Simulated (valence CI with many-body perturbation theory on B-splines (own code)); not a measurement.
# E1 line list for Cf XVII

Calculated by relativistic CI+MBPT: four valence electrons over a frozen Dirac-Fock core [Xe] 4f14 5d10, radial functions for each j: 7 s, 7 p, 7 d, 7 f, 4 g, 2 h, with the one-electron correlation potential Σ1 (screened to all orders), the two-electron term Σ2, the three-electron term Σ3, Breit, model QED; selected single and double excitations, second order for the rest, scaled by the run's own slope (own B-spline code, finite nucleus).

No measured spectrum was set against this ion. As an estimate, terms of the open shell hold to a few per cent of their energy, and close levels can change places; configurations with another count of f electrons can be misplaced by thousands of cm⁻¹. Among the levels kept, up to 270 cm⁻¹ of a level comes from second order outside the variational space, and about a tenth of that is noise between levels of different J, which matters for small intervals.

Lines 101 to 150 of 500 in falling wavelength, among levels below 470110 cm⁻¹, chosen from the strongest by gf and those to the six lowest levels. Wavelengths and rates use the calculated energies, so an error of 2000 cm⁻¹ moves a line at 446.6 Å by 0.89 % and its rate by three times that or more. Electric multipoles are in the length gauge, E1 and E2 with the static RPA response of the core. Weak lines are less certain than strong ones. Lines between different terms over intervals too small for the method are left out, as are lines whose strength nearly cancels. Where a level lies close to another of its J and parity, the split of strength between their lines is uncertain. The highest levels of a list are the least certain.

Levels are named by their leading jj configuration (3d3/2^4 stands for four electrons in 3d with j = 3/2), which in mixed levels can hold well under half, so a name can repeat and another be missing. Letters in brackets count levels of one name in rising energy.

```csv
λ vac (Å),Upper,Lower,A (s⁻¹),S (a.u.)
446.6,(5f5/2 5f7/2 6s 6p1/2) J=4 [b],(5f5/2 5f7/2 6s^2) J=5,1.07e+08,4.24e-02
446.5,(5f7/2 6s 6p1/2 6p3/2) J=4,(5f5/2 6s^2 6p3/2) J=4,9.88e+07,3.91e-02
446.2,(5f5/2 5f7/2 6s 6p1/2) J=3 [c],(5f5/2 5f7/2 6s^2) J=3,6.97e+08,2.14e-01
445.9,(5f7/2^2 6s 6p1/2) J=5,(5f7/2^2 6s^2) J=6,8.05e+08,3.87e-01
445.8,(5f5/2^3 6p1/2) J=5,(5f5/2 5f7/2 6s 6p1/2) J=4 [a],1.20e+08,5.78e-02
444.7,(5f5/2 5f7/2^2 6s) J=6 [b],(5f7/2^2 6s^2) J=6,3.13e+08,1.77e-01
444.4,(5f7/2 6s 6p1/2 6p3/2) J=3 [b],(6s^2 6p1/2 6p3/2) J=2,1.63e+08,4.94e-02
444.3,(5f5/2 6s 6p1/2^2) J=3,(5f5/2 6s^2 6p1/2) J=2,1.72e+09,5.21e-01
444.3,(5f5/2 5f7/2^2 6s) J=5 [b],(5f7/2^2 6s^2) J=4,7.79e+08,3.71e-01
443.4,(5f5/2^2 6s 6p3/2) J=5 [b],(5f7/2 6s^2 6p3/2) J=4,5.06e+08,2.40e-01
443.3,(5f5/2 6s 6p1/2 6p3/2) J=4 [c],(5f7/2 6s^2 6p3/2) J=4,2.19e+08,8.49e-02
443.0,(5f5/2 5f7/2 6s 6p3/2) J=4 [e],(5f7/2 6s^2 6p3/2) J=3,3.86e+08,1.49e-01
442.9,(5f5/2 6s 6p1/2 6p3/2) J=3 [b],(5f5/2 6s^2 6p3/2) J=3,7.27e+08,2.18e-01
442.8,(5f5/2 5f7/2 6s 6p1/2) J=2 [a],(5f5/2^2 6s^2) J=2,2.74e+08,5.87e-02
442.5,(5f5/2 5f7/2^2 6s) J=3 [c],(5f7/2^2 6s^2) J=2,2.15e+08,6.42e-02
441.9,(5f5/2 5f7/2 6s 6p3/2) J=6 [c],(5f7/2 6s^2 6p3/2) J=5,7.08e+08,3.92e-01
441.3,(5f5/2 5f7/2 6s 6p1/2) J=6 [b],(5f5/2 5f7/2 6s^2) J=5,8.17e+08,4.51e-01
440.9,(5f5/2^2 6s 6p1/2) J=3 [a],(5f5/2^2 6s^2) J=4,2.14e+09,6.34e-01
440.7,(5f5/2 6s 6p1/2^2) J=2,(5f5/2 6s^2 6p1/2) J=2,7.19e+08,1.52e-01
440.7,(5f5/2^2 5f7/2 6s) J=3 [a],(5f5/2 5f7/2 6s^2) J=3,3.85e+08,1.14e-01
440.7,(5f5/2 5f7/2^2 6s) J=5 [c],(5f7/2^2 6s^2) J=6,1.54e+08,7.14e-02
440.5,(5f5/2^3 6p1/2) J=5,(5f5/2^3 6s) J=5,1.56e+09,7.25e-01
440.4,(5f5/2 5f7/2 6s 6p1/2) J=4 [b],(5f7/2 6s^2 6p1/2) J=3,1.27e+09,4.84e-01
440.4,(5f5/2^2 6s 6p1/2) J=3 [b],(5f5/2^2 6s^2) J=2,1.52e+09,4.47e-01
440.1,(5f5/2 5f7/2 6s 6p3/2) J=2 [b],(5f7/2 6s^2 6p3/2) J=3,2.60e+08,5.46e-02
439.7,(5f5/2^2 5f7/2 6s) J=5 [a],(5f7/2 6s^2 6p1/2) J=4,3.77e+08,1.74e-01
439.5,(5f5/2 5f7/2 6s 6p1/2) J=2 [d],(5f5/2 5f7/2 6s^2) J=2,3.25e+08,6.81e-02
439.4,(5f5/2^2 5f7/2 6s) J=5 [c],(5f5/2 5f7/2 6s^2) J=4,4.61e+08,2.12e-01
439.2,(5f5/2 5f7/2 6s 6p1/2) J=4 [b],(5f7/2 6s^2 6p1/2) J=4,6.62e+08,2.49e-01
439.2,(5f5/2 6s 6p1/2 6p3/2) J=0,(5f5/2 6s^2 6p3/2) J=1,1.06e+09,4.43e-02
439.0,(5f5/2 5f7/2 6s 6p3/2) J=4 [a],(5f5/2 6s^2 6p3/2) J=4,2.21e+08,8.30e-02
438.9,(5f5/2 5f7/2 6s 6p1/2) J=2 [e],(5f5/2 5f7/2 6s^2) J=2,1.31e+09,2.73e-01
438.7,(5f7/2^2 6s 6p3/2) J=6,(5f7/2 6s^2 6p3/2) J=5,4.44e+08,2.40e-01
438.5,(5f5/2 5f7/2 6s 6p3/2) J=5 [a],(5f5/2 6s^2 6p3/2) J=4,9.27e+07,4.24e-02
438.3,(5f5/2 5f7/2 6s 6p1/2) J=1 [b],(5f5/2 5f7/2 6s^2) J=1,1.05e+09,1.31e-01
437.9,(6s 6p1/2^2 6p3/2) J=2,(6s^2 6p1/2 6p3/2) J=1,1.04e+09,2.16e-01
437.8,(5f7/2^2 6s 6p1/2) J=4 [b],(5f7/2^2 6s^2) J=4,1.29e+09,4.80e-01
437.8,(5f5/2^3 6s) J=5,(5f5/2^2 6s^2) J=4,9.26e+07,4.22e-02
437.8,(5f5/2 6s 6p1/2 6p3/2) J=1 [b],(5f5/2 6s^2 6p3/2) J=1,8.51e+08,1.06e-01
437.6,(5f5/2 5f7/2 6s 6p1/2) J=4 [d],(5f5/2 5f7/2 6s^2) J=3,8.23e+08,3.06e-01
437.5,(5f7/2 6s 6p1/2 6p3/2) J=3 [a],(5f5/2 6s^2 6p3/2) J=2,2.54e+08,7.34e-02
437.5,(5f5/2^2 6s 6p1/2) J=1 [a],(5f5/2 6s^2 6p1/2) J=2,5.72e+08,7.09e-02
437.2,(6s 6p1/2^2 6p3/2) J=2,(5f5/2 6s^2 6p3/2) J=2,4.43e+08,9.14e-02
437.0,(5f5/2 5f7/2 6s 6p1/2) J=5 [b],(5f5/2 5f7/2 6s^2) J=5,2.16e+09,9.77e-01
436.6,(5f5/2 6s 6p1/2 6p3/2) J=4 [c],(5f7/2 6s^2 6p3/2) J=3,1.61e+08,5.95e-02
436.4,(5f5/2 5f7/2 6s 6p1/2) J=2 [c],(5f5/2 5f7/2 6s^2) J=3,8.29e+08,1.70e-01
436.2,(5f5/2 5f7/2 6s 6p1/2) J=4 [c],(5f5/2 5f7/2 6s^2) J=5,1.19e+08,4.38e-02
435.5,(5f5/2^2 6s 6p1/2) J=4 [b],(5f5/2^2 6s^2) J=4,2.06e+09,7.54e-01
435.4,(5f5/2 5f7/2 6s 6p3/2) J=4 [f],(5f7/2 6s^2 6p3/2) J=4,2.78e+08,1.02e-01
435.3,(5f5/2^2 5f7/2 6s) J=1 [b],(5f5/2 5f7/2 6s^2) J=2,4.17e+08,5.09e-02
```

The run behind this needed 5.9 min of wall time on one thread of Intel Xeon at 2.3 GHz. The host was shared with other jobs, which can slow a run.
